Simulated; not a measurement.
Input (B3LYP-D3(BJ)/def2-TZVP):

Input:
```yaml
crystal:
  periodic: [false, false, false]
  atoms:
    - {symbol: Au, position_ang: [0.02992551, 0.02070032, -1.61101058]}
    - {symbol: C, position_ang: [0.00545918, 0.01095477, 0.25196327]}
    - {symbol: O, position_ang: [-0.00917505, 0.00465526, 1.35882127]}
basis:
  gaussian:
    orbitals: def2-TZVP
hamiltonian:
  xc: b3lyp
  dispersion: d3bj
total_charge: 1
relax: {f_tol: 0.002, max_steps: 150}
```

End of the output:

```
the calculation of the forces begins
reference -6771.64845925 eV, -248.8534908894 hartree; 16, 16 occupied and 86, 86 virtual orbitals, 721 factors
relax step   5: F+E_penalty+E_count = -6771.74461515 eV  Δ(F+E_penalty+E_count) = -8.734e-7 eV  max|allowed force component| = 3.107e-4 eV/Å  Δτ_max = 0.0002 Å  (35 SCF iters, accepted)
integrals: 0.03 GiB planned
721 factors; their error is unknown
mean field: 0.28 GiB planned
mean field evaluation 64: about -6771.6483 eV, gradient 3.3e-4 eV
mean field -6771.64827542 eV, -248.8534841338 hartree, gradient 2.1e-5 eV, S^2 0.000000; 1 other end points of the search recorded, 0 dependent functions left out
the calculation of the forces begins
reference -6771.64845925 eV, -248.8534908894 hartree; 16, 16 occupied and 86, 86 virtual orbitals, 721 factors
Total energy: -6771.74479898 eV, -248.8570313090 hartree
Atom 0 at     0.030747     0.021082    -1.672665 Å, force     0.000022     0.000113    -0.000038 eV/Å
Atom 1 at     0.005079     0.010666     0.278760 Å, force    -0.000059    -0.000311    -0.000050 eV/Å
Atom 2 at    -0.009616     0.004562     1.393679 Å, force     0.000037     0.000197     0.000088 eV/Å
Dipole moment:    -0.000005     0.000005     0.000449 e Å
```
